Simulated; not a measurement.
Reactions of CH7AlOSn (`[CH3][SnH2][O][AlH2]`).

Program: an electronic-structure code. Geometries: PBE0-D4/def2-TZVP. ΔE: electronic, gas phase. CCSD(T)/CBS is the MP2 limit (def2-TZVPP, def2-QZVPP) plus CCSD(T) − MP2 in def2-TZVPP, frozen cores. This one scheme is used for every species, atoms too. Open shells (•) are unrestricted, without spin–orbit coupling. Spin–orbit coupling would lower the free atoms: a little for Al, C, O; strongly for Sn. def2 core potentials past Kr. Bonds to Se, Sn are less sure, by a few kJ/mol each and by 10 to 20 or more in all where they break to atoms, as the def2 sets lack core-valence functions. Scalar relativity is left out up to krypton. Each species was taken in one conformer, which may not be the lowest.

(1) Order these by ΔE at CCSD(T)/CBS, lowest first. (Estimate.)
A. `[CH3][SnH2][O][AlH2]` + `CCO` → `CC[O][SnH2][CH3]` + `[OH][AlH2]`
B. `[CH3][SnH2][O][AlH2]` → Al• + C• + 7 H• + O• + Sn•
C. `[CH3][SnH2][O][AlH2]` + H₂Se → `[CH3][SnH2][SeH]` + `[OH][AlH2]`
D. `[CH3][SnH2][O][AlH2]` → `[CH3][AlH][SnH2][OH]`
E. `[CH3][SnH2][O][AlH2]` + H–F → `[CH3][SnH2][F]` + `[OH][AlH2]`

Largest T1 diagnostic: 0.018, for Al•.

Answers

(1) C (-0.49 eV), E (-0.22 eV), A (+0.13 eV), D (+1.06 eV), B (+35.96 eV).

Wall times of runs on species here: PBE0-D4/def2-TZVP vibrational analysis (6 runs), 1.2 s to 2.1 min each. They ran on 2 to 4 threads of AMD EPYC 7R13 (where recorded). Some shared hosts; development build.
